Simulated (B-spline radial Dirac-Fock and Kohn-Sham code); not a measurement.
**Magnetic form factor of the 4f shell of U⁴¹⁺**

System: U⁴¹⁺, configuration [Kr] 4d10 4f5.

Calculated with a radial B-spline solver, using configuration-average Dirac-Fock orbitals. ⟨j_K⟩ is the integral of the 4f radial density with the spherical Bessel function j_K(4πsr), s = sin θ/λ.

Hund's rules give S = 5/2, L = 5, J = 5/2 for 4f5, so g = 0.286, and the dipole approximation is F = ⟨j0⟩ + C₂⟨j2⟩ with C₂ = (2 − g)/g = 6.000.

```tsv
s (Å⁻¹)	⟨j0⟩	⟨j2⟩	⟨j4⟩	⟨j6⟩	F (dipole)
0	1.0000	0.0000	0.0000	0.0000	1.0000
0.07	0.9961	0.0016	0.0000	0.0000	1.0055
0.08	0.9949	0.0020	0.0000	0.0000	1.0071
0.1	0.9920	0.0032	0.0000	0.0000	1.0111
0.12	0.9885	0.0046	0.0000	0.0000	1.0160
0.15	0.9821	0.0071	0.0000	0.0000	1.0248
0.19	0.9715	0.0113	0.0000	0.0000	1.0395
0.24	0.9549	0.0179	0.0001	0.0000	1.0621
0.29	0.9348	0.0257	0.0003	0.0000	1.0891
0.36	0.9013	0.0387	0.0006	0.0000	1.1332
0.45	0.8499	0.0581	0.0014	0.0000	1.1983
0.56	0.7769	0.0847	0.0033	0.0001	1.2851
0.69	0.6805	0.1180	0.0070	0.0003	1.3883
0.86	0.5474	0.1596	0.0148	0.0009	1.5052
1.07	0.3877	0.2009	0.0292	0.0026	1.5929
1.32	0.2250	0.2276	0.0516	0.0070	1.5904
```

Radial moments of the shell: ⟨r²⟩ = 0.1086, ⟨r⁴⟩ = 0.01883, ⟨r⁶⟩ = 0.004792 in powers of bohr.
